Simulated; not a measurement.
A structure relaxed at r2SCAN-D4/def2-SVPD, charge -1, singlet:

| atom | x (Å) | y (Å) | z (Å) |
| --- | --- | --- | --- |
| Cu1 | -0.0018 | -0.0023 | -0.0026 |
| C2 | 0.2222 | 1.3124 | -1.3019 |
| N3 | 0.3638 | 2.1452 | -2.1155 |
| C4 | -0.2236 | -1.3147 | 1.2993 |
| N5 | -0.3606 | -2.1406 | 2.1207 |

(1) Give its formula, name or SMILES and point group.

(2) Summarise the bond lengths by kind (pairs closer than 1.2 times the sum of covalent radii, bridged metal pairs left out).

## Answers

(1) [Cu(CN)2]- (CuC₂N₂⁻). Point group D∞h (tolerance 0.1 Å).

(2) 2 × C–Cu 1.86 Å; 2 × C–N 1.17 Å. The metal has 2 neighbours: C 1.86 Å, C 1.86 Å.

Cost: the r2SCAN-D4/def2-SVPD relaxation behind this (5 atoms in its input) took 5.5 s of wall time on 4 threads of Arm Neoverse V2. The host was shared, so the time is rough. The program was a development build.
